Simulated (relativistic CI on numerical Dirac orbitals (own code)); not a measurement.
## Sensitivity of the levels of Lr⁷⁹⁺ to α and to the nuclear radius

Method of calculation: Dirac-Coulomb-Breit CI, separate exchange-only KLI orbitals for each configuration, derivatives by finite differences, unscaled Slater integrals, QED left out (own radial code, finite nucleus).

Configurations in the expansion (outside the closed core [Ne]): 3s2 3p6 3d6, 3s2 3p5 3d7, 3s2 3p4 3d8, 3s 3p6 3d7, 3p6 3d8, 3s 3p5 3d8, 3s2 3p6 3d5 4s, 3s2 3p6 3d5 4p. Levels of other configurations are missing.

With x = (α/α₀)² − 1 an excitation energy changes as ω = ω₀ + qx; K = 2q/ω₀ is the relative enhancement. Terms are leading LS components, so labels can repeat. The field-shift factor is F = δν/δ⟨r²⟩ for the transition from the lowest level.

Lowest level 3s2 3p6 3d6 3F_4.

```
           Level  ω₀ (cm⁻¹)   q (cm⁻¹)      K  F (GHz/fm²)
3s2 3p6 3d6 3P_2     112193      24590  0.438       -0.268
3s2 3p6 3d6 3P_0     377403      67420  0.357         15.6
3s2 3p6 3d6 5D_4    2604327  2.793e+06   2.14          398
3s2 3p6 3d6 5D_3    2610839  2.815e+06   2.16          398
3s2 3p6 3d6 3H_6    2678375  2.742e+06   2.05          399
3s2 3p6 3d6 5D_1    2679165   2.83e+06   2.11          401
3s2 3p6 3d6 3G_5    2689613  2.765e+06   2.06          399
3s2 3p6 3d6 3F_2    2798026  2.805e+06   2.01          398
3s2 3p6 3d6 3D_3    2814394  2.795e+06   1.99          401
3s2 3p6 3d6 3P_0    2919149  2.802e+06   1.92          402
3s2 3p6 3d6 1G_4    2994096  2.801e+06   1.87          409
3s2 3p6 3d6 3F_3    3021199  2.813e+06   1.86          409
3s2 3p6 3d6 3P_1    3025188  2.844e+06   1.88          409
3s2 3p6 3d6 1D_2    3030155  2.832e+06   1.87          409
3s2 3p6 3d6 5D_2    5277497  5.629e+06   2.13          796
3s2 3p6 3d6 5D_0    5308548  5.632e+06   2.12          802
3s2 3p6 3d6 3H_4    5326379   5.59e+06    2.1          798
3s2 3p6 3d6 5D_3    5369482  5.604e+06   2.09          798
3s2 3p6 3d6 3H_5    5372262   5.57e+06   2.07          800
3s2 3p6 3d6 1I_6    5395253  5.539e+06   2.05          801
3s2 3p6 3d6 3F_3    5477511  5.603e+06   2.05          801
3s2 3p6 3d6 3D_1    5494515  5.612e+06   2.04          798
3s2 3p6 3d6 1G_4    5501673  5.571e+06   2.03          800
```

At this charge energies of transitions that change n are usually good to better than 1 %, and those within a shell (Δn = 0) to a few per cent.
